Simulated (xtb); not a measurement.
A geometry relaxed with GFN2-xTB run with xtb, charge 1, multiplicity 3:

```xyz
3

N     -1.2087     0.0001     0.0000
C      0.0389    -0.0003     0.0000
O      1.1698     0.0002     0.0000
```

Q: Write the SMILES and the bond lengths and angles.

A: `N#C[O+]` (one formal resonance form of triplet NCO⁺; in this geometry C–O is close to a triple bond in length and N–C close to a double bond)
Bonds (Å): N1–C2 1.248, C2–O3 1.131. Angles (°): N1–C2–O3 180.0.
